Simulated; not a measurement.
# Nudged elastic band run: Cl$_{3}$FH$_{2}$Zr

input.yaml

```yaml
crystal:
  periodic: [false, false, false]
  atoms:
    - { symbol: Zr, position_ang: [-0.592445, 0.273384, -0.618447] }
    - { symbol: F, position_ang: [-0.034772, -1.532091, -0.785206] }
    - { symbol: Cl, position_ang: [-2.116872, 0.729493, -2.33028] }
    - { symbol: Cl, position_ang: [-1.662289, 0.613542, 1.436904] }
    - { symbol: Cl, position_ang: [1.234336, 1.720725, -0.848193] }
    - { symbol: H, position_ang: [1.548313, -1.226242, 1.369251] }
    - { symbol: H, position_ang: [1.62373, -0.578913, 1.775873] }
magnetization:
  spin_polarized: true
basis:
  gaussian: { orbitals: def2-SVP }
hamiltonian:
  xc: pbe
  dispersion: d4
neb:
  order_check: false
  images: 7
  f_tol: 0.05
  max_iterations: 60
  final_atoms:
    - { symbol: Zr, position_ang: [-0.91751248, 0.41921837, -0.38460706] }
    - { symbol: F, position_ang: [-0.4880427, -1.34671085, 0.1540912] }
    - { symbol: Cl, position_ang: [-1.54420254, 0.39530462, -2.63829817] }
    - { symbol: Cl, position_ang: [-2.68592829, 1.20594085, 0.92931604] }
    - { symbol: Cl, position_ang: [0.94185705, 1.8087667, -0.10574222] }
    - { symbol: H, position_ang: [2.08891065, -1.52581197, 1.00591513] }
    - { symbol: H, position_ang: [2.60491931, -0.95680972, 1.03922708] }
  initial_path:
    images:
      - { positions_ang: [[-0.592445, 0.273384, -0.618447], [-0.034772, -1.532091, -0.785206], [-2.116872, 0.729493, -2.33028], [-1.662289, 0.613542, 1.436904], [1.234336, 1.720725, -0.848193], [1.548313, -1.226242, 1.369251], [1.62373, -0.578913, 1.775873]] }
      - { positions_ang: [[-0.51884638, 0.32733218, -0.50696304], [0.0754033, -1.64303421, -0.65622234], [-1.99469734, 0.62854246, -2.245176], [-1.70526988, 0.73419922, 1.42119105], [1.16738948, 1.85430536, -0.84161941], [1.41674713, -1.27883961, 1.18442297], [1.55927468, -0.62260741, 1.64426878]] }
      - { positions_ang: [[-0.44524777, 0.38128036, -0.39547909], [0.1855786, -1.75397742, -0.52723868], [-1.87252268, 0.52759193, -2.16007199], [-1.74825075, 0.85485644, 1.4054781], [1.10044296, 1.98788572, -0.83504582], [1.28518126, -1.33143722, 0.99959493], [1.49481936, -0.66630181, 1.51266455]] }
      - { positions_ang: [[-0.37164915, 0.43522854, -0.28399513], [0.29575391, -1.86492064, -0.39825502], [-1.75034801, 0.42664139, -2.07496799], [-1.79123163, 0.97551366, 1.38976515], [1.03349645, 2.12146608, -0.82847223], [1.1536154, -1.38403482, 0.8147669], [1.43036405, -0.70999622, 1.38106033]] }
      - { positions_ang: [[-0.29805053, 0.48917672, -0.17251118], [0.40592921, -1.97586385, -0.26927136], [-1.62817335, 0.32569086, -1.98986399], [-1.83421251, 1.09617089, 1.3740522], [0.96654993, 2.25504644, -0.82189865], [1.02204953, -1.43663243, 0.62993887], [1.36590873, -0.75369062, 1.24945611]] }
      - { positions_ang: [[-0.45291602, 0.47168713, -0.22553515], [0.18243623, -1.8185756, -0.16343072], [-1.60718065, 0.3430943, -2.15197253], [-2.04714145, 1.12361338, 1.26286816], [0.96037671, 2.14347651, -0.64285954], [1.28876481, -1.45892732, 0.72393293], [1.67566137, -0.8044704, 1.19689885]] }
      - { positions_ang: [[-0.60778151, 0.45419754, -0.27855912], [-0.04105675, -1.66128735, -0.05759008], [-1.58618794, 0.36049774, -2.31408108], [-2.2600704, 1.15105587, 1.15168412], [0.95420349, 2.03190657, -0.46382043], [1.55548009, -1.4812222, 0.817927], [1.98541402, -0.85525017, 1.14434159]] }
      - { positions_ang: [[-0.762647, 0.43670796, -0.33158309], [-0.26454973, -1.5039991, 0.04825056], [-1.56519524, 0.37790118, -2.47618962], [-2.47299934, 1.17849836, 1.04050008], [0.94803027, 1.92033664, -0.28478133], [1.82219537, -1.50351709, 0.91192106], [2.29516667, -0.90602995, 1.09178434]] }
      - { positions_ang: [[-0.91751248, 0.41921837, -0.38460706], [-0.4880427, -1.34671085, 0.1540912], [-1.54420254, 0.39530462, -2.63829817], [-2.68592829, 1.20594085, 0.92931604], [0.94185705, 1.8087667, -0.10574222], [2.08891065, -1.52581197, 1.00591513], [2.60491931, -0.95680972, 1.03922708]] }
```

Launched with:

```bash
$ dft run input.yaml --threads 4 --pin off --max-ram 5120MiB --backend cpu --events-out ev --progress --plain --runs-dir out
```

Output, in part (warnings, iteration lines, the closing report on the highest movable image, with atoms numbered from 0):

```
NEB end point (image 0): max|allowed force component| = 2.772e-2 eV/Å (the criterion of neb.relax_end_points is 1.000e-2)
NEB end point (image 8): max|allowed force component| = 2.213e-2 eV/Å (the criterion of neb.relax_end_points is 1.000e-2)
NEB iter   1: max|band force component| = 5.172e0 eV/Å  barrier→ = 2.4951 eV  barrier← = 2.4769 eV  Δτ_max = 0.2000 Å  (277 SCF iters)
NEB iter   2: max|band force component| = 3.005e0 eV/Å  barrier→ = 2.0121 eV  barrier← = 1.9940 eV  Δτ_max = 0.2000 Å  (257 SCF iters)
NEB iter   3: max|band force component| = 5.868e0 eV/Å  barrier→ = 1.5292 eV  barrier← = 1.5110 eV  Δτ_max = 0.1032 Å  (236 SCF iters)
NEB iter   4: max|band force component| = 2.285e0 eV/Å  barrier→ = 1.2393 eV  barrier← = 1.2211 eV  Δτ_max = 0.1994 Å  (224 SCF iters)
NEB iter   5: max|band force component| = 3.925e0 eV/Å  barrier→ = 0.9232 eV  barrier← = 0.9050 eV  Δτ_max = 0.0977 Å  (230 SCF iters)
NEB iter   6: max|band force component| = 1.591e0 eV/Å  barrier→ = 0.5802 eV  barrier← = 0.5620 eV  Δτ_max = 0.1872 Å  (212 SCF iters)
NEB iter   7: max|band force component| = 1.731e0 eV/Å  barrier→ = 0.3603 eV  barrier← = 0.3421 eV  Δτ_max = 0.1749 Å  (211 SCF iters)
NEB iter   8: max|band force component| = 1.536e0 eV/Å  barrier→ = 0.2256 eV  barrier← = 0.2074 eV  Δτ_max = 0.1900 Å  (218 SCF iters)
NEB iter   9: max|band force component| = 1.433e0 eV/Å  barrier→ = 0.1497 eV  barrier← = 0.1315 eV  Δτ_max = 0.2000 Å  (210 SCF iters)
NEB iter  10: max|band force component| = 1.275e0 eV/Å  barrier→ = 0.1101 eV  barrier← = 0.0919 eV  Δτ_max = 0.1977 Å  (215 SCF iters)
NEB iter  11: max|band force component| = 6.438e-1 eV/Å  barrier→ = 0.0389 eV  barrier← = 0.0207 eV  Δτ_max = 0.1993 Å  (216 SCF iters)
NEB iter  12: max|band force component| = 2.301e0 eV/Å  barrier→ = 0.1503 eV  barrier← = 0.1322 eV  Δτ_max = 0.0990 Å  (221 SCF iters)
NEB iter  13: max|band force component| = 9.963e-2 eV/Å  barrier→ = 0.0176 eV  barrier← = -0.0006 eV  CI = image 7  Δτ_max = 0.1366 Å  (208 SCF iters)
NEB iter  14: max|band force component| = 7.123e-2 eV/Å  barrier→ = 0.0176 eV  barrier← = -0.0005 eV  CI = image 7  Δτ_max = 0.0479 Å  (214 SCF iters)
NEB iter  15: max|band force component| = 5.979e-2 eV/Å  barrier→ = 0.0177 eV  barrier← = -0.0005 eV  CI = image 7  Δτ_max = 0.1396 Å  (207 SCF iters)
NEB iter  16: max|band force component| = 1.345e-1 eV/Å  barrier→ = 0.0177 eV  barrier← = -0.0004 eV  CI = image 7  Δτ_max = 0.0482 Å  (212 SCF iters)
NEB iter  17: max|band force component| = 8.366e-2 eV/Å  barrier→ = 0.0177 eV  barrier← = -0.0004 eV  CI = image 7  Δτ_max = 0.0398 Å  (210 SCF iters)
NEB iter  18: max|band force component| = 4.502e-2 eV/Å  barrier→ = 0.0178 eV  barrier← = -0.0004 eV  CI = image 7  Δτ_max = 0.0000 Å  (404 SCF iters)
Total energy: -41574.73321489 eV, -1527.8432652809 hartree
Atom 0 at    -0.897393     0.419910    -0.421428 Å, force     0.001577    -0.000098     0.001496 eV/Å
Atom 1 at    -0.434875    -1.357902     0.048865 Å, force     0.000396     0.000614    -0.000798 eV/Å
Atom 2 at    -1.673068     0.446459    -2.628128 Å, force    -0.001351     0.000452    -0.000392 eV/Å
Atom 3 at    -2.581439     1.174643     1.016082 Å, force    -0.000473    -0.000634    -0.000318 eV/Å
Atom 4 at     0.975809     1.808782    -0.231464 Å, force     0.000332    -0.000315    -0.000958 eV/Å
Atom 5 at     2.029153    -1.508384     1.059111 Å, force    -0.000377     0.000189     0.000396 eV/Å
Atom 6 at     2.581814    -0.983610     1.156864 Å, force    -0.000104    -0.000209     0.000574 eV/Å
Dipole moment:     0.007644    -0.011136     0.003498 e Å
```

The run converged. The highest image is an end point: on this band no image between the ends rises above it.

Final band:

| image | path coordinate (Å) | energy (eV) |
| --- | --- | --- |
| 0 | 0.00 | 0.000 |
| 1 | 0.34 | 0.002 |
| 2 | 0.67 | 0.006 |
| 3 | 1.01 | 0.010 |
| 4 | 1.34 | 0.013 |
| 5 | 1.68 | 0.015 |
| 6 | 2.01 | 0.017 |
| 7 | 2.35 | 0.018 |
| 8 | 2.65 | 0.018 |

The run took 6.3 min on 4 threads of Arm Neoverse V1 (shared host), peak memory 0.23 GiB.
